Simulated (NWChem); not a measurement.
|  | SMILES | formula | geometry optimised at |
|---|---|---|---|
| A | C[Te][SeH] | CH4SeTe | PBE0/def2-SVP |
| B | [F][In]([F])[I] | InIF2 | PBE0/def2-SVP |
| C | C[SiH](N)N | CH8N2Si | B3LYP/6-31G* (spherical d) |
| D | [Au]([CH3])<-[NH3] | CH6AuN | PBE0/def2-SVP |

Task: Rank by lowest singlet excitation energy, lowest first, as NWChem gives it at B3LYP/def2-SVP, full TDDFT; def2 core potentials past Kr. Flexible species stand in one conformer each, which need not be the lowest.

Result: A (3.14 eV), B (3.77 eV), D (5.18 eV), C (6.48 eV)
